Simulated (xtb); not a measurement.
xtb input:

```bash
xtb mol.xyz --gfn 2 --ohess tight --chrg 0 --uhf 1
```
mol.xyz:
```
18

C      2.33628266    -0.05222626     0.75706830
C      1.11424496    -0.07444116     0.10695197
C      0.43348594    -1.34227812    -0.24472257
C     -0.97454217    -1.33382920     0.23530297
C     -1.76366202    -0.07719079    -0.20541396
C     -1.04766014     1.18509631     0.23011009
C      0.43865591     1.23568754    -0.28902747
H      2.81331913     0.89805096     1.02592948
H      2.78765789    -0.98151853     1.02864396
H      0.98388321    -2.21830489     0.09615943
H      0.38236896    -1.43610989    -1.37032113
H     -1.52538087    -2.21376893    -0.11601171
H     -1.89382936    -0.10152617    -1.26853820
H     -2.74260624    -0.11807389     0.25677376
H     -1.02310879     1.24110375     1.30902257
H     -1.52290677     2.05216565    -0.13047601
H      0.36687761     1.28906274    -1.37701410
H      0.95217292     2.07646416     0.06150036
```

Question: Predict the final energy.

Answer: -20.50606 Eh (GFN2-xTB).
